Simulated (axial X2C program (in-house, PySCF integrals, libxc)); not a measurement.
Ω levels of DsH⁺ from open-shell CI on d8 s0

Calculated with an axial X2C code built on PySCF integrals: two-component X2C with atomic mean-field Coulomb and Gaunt terms, basis Ds dyall-v3z, H dyall-v3z (cores contracted in-house). Orbitals come from Hartree–Fock averaged over the configuration Ds d8 s0; CI then distributes these electrons over the d, s shells of Ds.

R = 1.569 Å (near the minimum of the configuration average).

Active spinors (ω > 0):

```json
{"shell": "d", "ω": "3/2", "ε (eV)": "-18.88", "character": "99% Ds d"}
{"shell": "d", "ω": "1/2", "ε (eV)": "-18.69", "character": "83% Ds d, 12% Ds s"}
{"shell": "d", "ω": "1/2", "ε (eV)": "-16.73", "character": "59% Ds d, 34% Ds s"}
{"shell": "d", "ω": "3/2", "ε (eV)": "-16.65", "character": "97% Ds d"}
{"shell": "d", "ω": "5/2", "ε (eV)": "-16.27", "character": "100% Ds d"}
{"shell": "s", "ω": "1/2", "ε (eV)": "-1.50", "character": "63% Ds s, 18% H s, 12% Ds p"}
```

Lowest levels of this model:

```json
{"Ω": "4", "energy (cm⁻¹)": "0", "g∥": "9.78", "configuration": "100% d8"}
{"Ω": "0", "energy (cm⁻¹)": "503", "g∥": "0.00", "configuration": "100% d8"}
{"Ω": "1", "energy (cm⁻¹)": "2873", "g∥": "2.64", "configuration": "100% d8"}
{"Ω": "3", "energy (cm⁻¹)": "4370", "g∥": "7.43", "configuration": "100% d8"}
{"Ω": "2", "energy (cm⁻¹)": "5716", "g∥": "4.86", "configuration": "100% d8"}
{"Ω": "0", "energy (cm⁻¹)": "7233", "g∥": "0.00", "configuration": "100% d8"}
{"Ω": "1", "energy (cm⁻¹)": "7994", "g∥": "1.96", "configuration": "100% d8"}
{"Ω": "3", "energy (cm⁻¹)": "15210", "g∥": "6.55", "configuration": "100% d8"}
{"Ω": "2", "energy (cm⁻¹)": "15892", "g∥": "4.51", "configuration": "100% d8"}
{"Ω": "1", "energy (cm⁻¹)": "17771", "g∥": "2.87", "configuration": "100% d8"}
{"Ω": "2", "energy (cm⁻¹)": "19397", "g∥": "4.83", "configuration": "100% d8"}
{"Ω": "0", "energy (cm⁻¹)": "19548", "g∥": "0.00", "configuration": "100% d8"}
{"Ω": "2", "energy (cm⁻¹)": "22954", "g∥": "3.93", "configuration": "100% d8"}
{"Ω": "1", "energy (cm⁻¹)": "23463", "g∥": "2.32", "configuration": "100% d8"}
{"Ω": "4", "energy (cm⁻¹)": "23569", "g∥": "8.22", "configuration": "100% d8"}
{"Ω": "0", "energy (cm⁻¹)": "24385", "g∥": "0.00", "configuration": "100% d8"}
{"Ω": "0", "energy (cm⁻¹)": "25211", "g∥": "0.00", "configuration": "100% d8"}
```

g∥ is the magnitude of 2⟨Lz + ge Sz⟩ for the +Ω component.

Problem. From Ω and g∥ of the lowest level, whose 2⟨Lz + ge Sz⟩ is positive, find ⟨Sz⟩ and ⟨Lz⟩ (ge = 2.0023).

Solution. Ω = ⟨Lz⟩ + ⟨Sz⟩ = 4 and ⟨Lz⟩ + ge⟨Sz⟩ = 4.890, so ⟨Sz⟩ = 0.89 and ⟨Lz⟩ = 3.11.

Occupations of the active spinors in the lowest level by ω, shell by shell in order of energy: -5/2: 0.00; -3/2: 0.95 0.05; -1/2: 1.00 1.00 0.00; 1/2: 1.00 1.00 0.00; 3/2: 1.00 1.00; 5/2: 1.00. The leading determinant has weight 0.95 among 24.

This point took 1.3 s on 1 thread of Arm Neoverse V1, on a shared host.

Dynamic correlation is missing, so gaps between terms are too wide and other configurations may lie lower; the lowest level listed is that of this model, not necessarily the ground state. For d shells the ligand-field splittings (σ, π, δ) and their order can be off by a thousand cm⁻¹ or more. At most 4 roots were kept for each Ω > 0 (twice that for Ω = 0) within 3.2 eV of the lowest, so higher up levels can be missing between those listed; levels with Ω > 0 are doubly degenerate and listed once, Ω = 0 levels singly. Some active spinors are only partly of the character that their shell is named for, so the shell names and counts are nominal. States that fill the shells left empty in the average are placed too high.
